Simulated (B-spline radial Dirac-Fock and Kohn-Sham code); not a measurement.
# Electron momentum distribution of Th⁶⁸⁺: Compton profiles

System: Th⁶⁸⁺, 1s2 2s2 2p6 3s2 3p6 3d4.

The run's input, task.json:

```json
{"items": [{
  "Z": 90,
  "q": 68,
  "cfg": [[1, 0, 2], [2, 0, 2], [2, 1, 6], [3, 0, 2], [3, 1, 6], [3, 2, 4]],
  "A": 232,
  "rrms": 5.7848,
  "do": ["scatter"],
  "s": [0.0, 0.05, 0.1, 0.15, 0.2, 0.25, 0.3, 0.35, 0.4, 0.45, 0.5, 0.6, 0.7, 0.8, 0.9, 1.0, 1.1, 1.2, 1.4, 1.6, 1.8, 2.0, 2.5, 3.0, 3.5, 4.0, 5.0, 6.0],
  "pz": [0, 0.1, 0.14, 0.2, 0.27, 0.38, 0.54, 0.75, 1.1, 1.5, 2.1, 2.9, 4.0, 5.7, 7.9, 11.0, 16.0, 22.0, 30.0, 43.0, 60.0],
  "hv_scatter": [1000, 2000, 8047.8, 17479.3, 20000, 30000, 50000, 200000]
}]}
```

Launch: `python xray_run.py task.json out`

Method: the impulse approximation on relativistic Hartree-Fock (Dirac-Fock) wave functions, averaged over the configuration. Computed with a radial B-spline solver. pz is in atomic units of momentum; subshell profiles are per electron, for a selection of subshells; open shells are spread over both j values by their weights.

| pz | J total | J 2s1/2 | J 2p1/2 | J 3d5/2 |
| --- | --- | --- | --- | --- |
| 0 | 0.5753 | 0.0273 | 0.0132 | 0.0239 |
| 1.1 | 0.5730 | 0.0272 | 0.0132 | 0.0239 |
| 1.5 | 0.5710 | 0.0271 | 0.0132 | 0.0239 |
| 2.1 | 0.5668 | 0.0269 | 0.0132 | 0.0239 |
| 2.9 | 0.5590 | 0.0266 | 0.0132 | 0.0239 |
| 4 | 0.5442 | 0.0260 | 0.0132 | 0.0239 |
| 5.7 | 0.5127 | 0.0247 | 0.0131 | 0.0238 |
| 7.9 | 0.4592 | 0.0225 | 0.0131 | 0.0234 |
| 11 | 0.3718 | 0.0188 | 0.0129 | 0.0219 |
| 16 | 0.2465 | 0.0127 | 0.0121 | 0.0165 |
| 22 | 0.1540 | 0.00674 | 0.0106 | 0.00904 |
| 30 | 0.09039 | 0.00245 | 0.00786 | 0.00315 |
| 43 | 0.04165 | 0.000742 | 0.00407 | 0.000501 |
| 60 | 0.01774 | 0.000659 | 0.00154 | 5.55e-05 |

J(0) = 0.5753. The 3p3/2 subshell gives the largest part, 25 %.

Mean momentum ⟨p⟩ by subshell (a.u.): 1s1/2 107, 2s1/2 38.3, 2p1/2 49.6, 2p3/2 40.6, 3s1/2 20.2, 3p1/2 23.8, 3p3/2 21.3, 3d3/2 25.3, 3d5/2 24.5.
